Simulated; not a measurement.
Consider the redistribution: `C[SiH](N)[SeH]` + `C[SiH]1[NH][AlH]1` → `N[SiH2][SeH]` + `[CH3][Al]1[NH][SiH]1C`.

Gas-phase electronic energies from the program, PBE0-D4/def2-TZVP geometries. CCSD(T)/CBS is the MP2 limit (def2-TZVPP, def2-QZVPP) plus CCSD(T) − MP2 in def2-TZVPP, frozen cores. For Se outer-core shells are correlated without core-valence functions, which leaves a few kJ/mol of doubt a bond. Scalar relativity is left out up to krypton. Each species was taken in one conformer, which may not be the lowest.

```
             level  ΔE (eV)
    MP2/def2-QZVPP     0.00
SCS-MP2/def2-QZVPP     0.00
```

Question: What does CCSD(T)/CBS give? (Estimate.)

Answer: Computed: 0.00 eV. The listed levels differ from it by 0.00, 0.00 eV.

Largest T1 diagnostic among the species: 0.013.

The D4 term adds +0.06 eV with B3LYP and +0.03 eV with PBE0; it sums over pairs of atoms, weighted by their polarisabilities, and B3LYP, whose exchange is more repulsive, gets the larger term.

B3LYP here is the variant with VWN-RPA as its local correlation; programs differ in this.

CCSD(T)/CBS has its own doubt, a few kJ/mol and more with outer-core shells, so smaller differences from it don't rank the levels.

Wall times of runs on species here (8 to 13 atoms): PBE0-D4/def2-TZVPP single point (4 runs), 3.1 to 3.9 s each on 2 to 4 threads; PBE0-D4/def2-TZVP vibrational analysis (2 runs), 2 to 2.3 min each on 2 threads. They ran on Arm Neoverse V1 or Arm Neoverse V2. The hosts were shared, so the times are rough. The program was a development build.
